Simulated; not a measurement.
`C[Si@@H](O)[Si@H](O)Cl` → `C[SiH2]O` + `O[Si]Cl`  (silylene formation by 1,1-elimination)

Calculated with an electronic-structure code (gas phase, PBE0-D4/def2-TZVP geometries, no zero-point term in ΔE). CCSD(T)/CBS adds triple-zeta CCSD(T) − MP2 to the extrapolated MP2 energy (def2 sets, frozen cores). This one scheme is used for every species. DFT in def2-TZVPP. B3LYP here is the variant with VWN-RPA as its local correlation; programs differ in this. One conformer a species, not always the lowest.

Q: Is it downhill or uphill in electronic energy at CCSD(T)/CBS, and by how much? (Estimate.)

A: the program gave: Uphill: ΔE = +28.9 kcal/mol.

Q: What do these levels give: r2SCAN-D4, ωB97X-V, PBE, r2SCAN, B3LYP, HF/def2-QZVPP? (Best estimate.)

A: Computed: r2SCAN-D4 32.2, ωB97X-V 31.2, PBE 26.5, r2SCAN 31.3, B3LYP 22.4, HF/def2-QZVPP 24.8 kcal/mol.

Largest T1 diagnostic among the species: 0.014.

From PBE to PBE0 (25 % exact exchange), in def2-TZVPP and without D4, ΔE moves by +3.2 kcal/mol. The D4 term adds +4.7 kcal/mol with B3LYP and +2.7 kcal/mol with PBE0; it sums over pairs of atoms, weighted by their polarisabilities, and B3LYP, whose exchange is more repulsive, gets the larger term.

Wall-clock times of runs on species here (4 to 13 atoms): PBE0-D4/def2-TZVPP single point (3 runs), 1.1 to 4.9 s each on 2 threads, plus one NVIDIA H100 GPU for one of the runs; PBE0-D4/def2-TZVP vibrational analysis (2 runs), 26 s to 2.1 min each on 2 threads. The processor was AMD EPYC 7R13 (where recorded). Some hosts and some GPUs were shared, and the program was a development build.
